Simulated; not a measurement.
Results of a calculation; reference values are marked as such.
Species: Os+. Configuration: [Xe] 4f14 5d6 6s1 (the NIST ground configuration). Level of theory: scalar-relativistic Kohn-Sham, BP86, spin-polarised, spherical densities, finite nucleus; open shells are filled with parallel spins first (spin-orbit coupling, left out, can overturn this in heavy ions); Fermi nuclear charge, rms radius 5.4126 fm (a radial shooting solver on a logarithmic mesh with Libxc functionals).

Unscreened Slater integrals over Kohn-Sham orbitals (cm^-1). They are taken over the spin-up orbitals.

F0(6s,6s): 72752
F0(6s,5d): 84442
G2(6s,5d): 23214
F0(6s,5p): 90159
G1(6s,5p): 6979.5
F0(6s,4f): 95428
G3(6s,4f): 2751.3
F0(5d,5d): 114070
F2(5d,5d): 58305
F4(5d,5d): 38191
F0(5d,5p): 133380
F2(5d,5p): 63733
G1(5d,5p): 75064
G3(5d,5p): 46163
F0(5d,4f): 149360
F2(5d,4f): 33013
F4(5d,4f): 15183
G1(5d,4f): 11530
G3(5d,4f): 10378
G5(5d,4f): 8174.1
F0(5p,5p): 168410
F2(5p,5p): 90682
F0(5p,4f): 207060
F2(5p,4f): 64954
G2(5p,4f): 26831
G4(5p,4f): 22071
F0(4f,4f): 361650
F2(4f,4f): 176790
F4(4f,4f): 111960
F6(4f,4f): 80854

Derived for the open shells (J is the average intra-shell exchange parameter used in DFT+U). 5d: Racah B = F2/49 - 5 F4/441 = 756.9 cm^-1, C = 35 F4/441 = 3031 cm^-1, C/B = 4.00, F4/F2 = 0.655, J = (F2 + F4)/14 = 6893 cm^-1.

Run time: the run behind this took 0.26 s on one thread (processor not recorded).
